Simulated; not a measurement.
Calculated with an electronic-structure code (gas phase, PBE0-D4/def2-TZVP geometries, no zero-point term in ΔE). CBS: MP2 limit from def2 TZ/QZ plus the TZ coupled-cluster correction, frozen cores. This one scheme is used for every species. Functionals use def2-TZVPP. For Ge outer-core shells are correlated without core-valence functions, which leaves a few kJ/mol of doubt a bond. Scalar relativity is left out up to krypton.

Consider the ligand exchange at a Ge–C bond: `[CH3][GeH]([Cl])[C]#N` + HCl → `N#[C][GeH]([Cl])[Cl]` + CH₄.

`[CH3][GeH]([Cl])[C]#N`:

Cartesian coordinates in Å:
```
C 1.140 -0.494 -0.485
Ge -0.346 -0.020 0.652
Cl -1.637 -1.715 0.901
C -1.410 1.324 -0.230
N -2.009 2.142 -0.776
H 1.767 0.382 -0.655
H 0.762 -0.858 -1.440
H 1.730 -1.276 -0.008
H 0.004 0.514 2.042
```

HCl:

Cartesian coordinates in Å:
```
Cl -0.379 -0.424 -0.292
H 0.379 0.424 0.292
```

`N#[C][GeH]([Cl])[Cl]`:

```xyz
6

N    -1.566   -1.624    1.163
C    -0.831   -0.897    0.659
Ge    0.424    0.302   -0.152
Cl   -0.413    2.248   -0.041
Cl    0.615   -0.278   -2.184
H     1.771    0.250    0.556
```

CH₄:

Z-matrix (Å, degrees):
```
C
H 1 1.090
H 1 1.090 2 109.5
H 1 1.090 2 109.5 3 -120.0
H 1 1.090 2 109.5 3 120.0
```

Is it downhill or uphill in electronic energy at CCSD(T)/CBS, and by how much? (Best estimate.)

The calculation gave: Downhill: ΔE = -62.0 kJ/mol.

What do these levels give: LDA (SPW92), PBE-D4, r2SCAN-D4, B97M-V, r2SCANh-D4, r2SCAN0-D4, r2SCAN, PBE0, CAM-B3LYP, MP2/def2-SVP, HF/CBS(def2), MP2/CBS(def2)? (Estimate.)

The calculation gave: LDA (SPW92) -60.5, PBE-D4 -67.6, r2SCAN-D4 -70.5, B97M-V -75.4, r2SCANh-D4 -69.9, r2SCAN0-D4 -69.2, r2SCAN -70.8, PBE0 -67.1, CAM-B3LYP -67.5, MP2/def2-SVP -73.0, HF/CBS(def2) -75.2, MP2/CBS(def2) -64.8 kJ/mol.

Largest T1 diagnostic among the species: 0.011.

In def2-TZVPP, CCSD(T) changes the Hartree–Fock value by +13.4 kJ/mol (the triples alone add −0.3 kJ/mol) and MP2 changes it by +10.7 kJ/mol. At CCSD(T), def2-SVP lies −9.5 kJ/mol from the extrapolated value and def2-TZVPP −0.0 kJ/mol.

Wall times of runs on species here (2 to 9 atoms): PBE-D4/def2-TZVPP single point (4 runs), 0.25 to 2.1 s each; CCSD(T)/def2-SVP single point (4 runs), 0.1 to 6.5 s each; r2SCAN0-D4/def2-TZVPP single point (4 runs), 0.5 to 5 s each; r2SCANh-D4/def2-TZVPP single point (4 runs), 0.6 to 5 s each; PBE0-D4/def2-TZVP relaxation (4 runs), 0.65 to 21 s each; PBE0-D4/def2-TZVP vibrational analysis (4 runs), 1.5 s to 2.5 min each. They ran on 2 to 4 threads of AMD EPYC 9R45 or Arm Neoverse V2 (where recorded). Some hosts were shared, so the times are rough. The program was a development build.
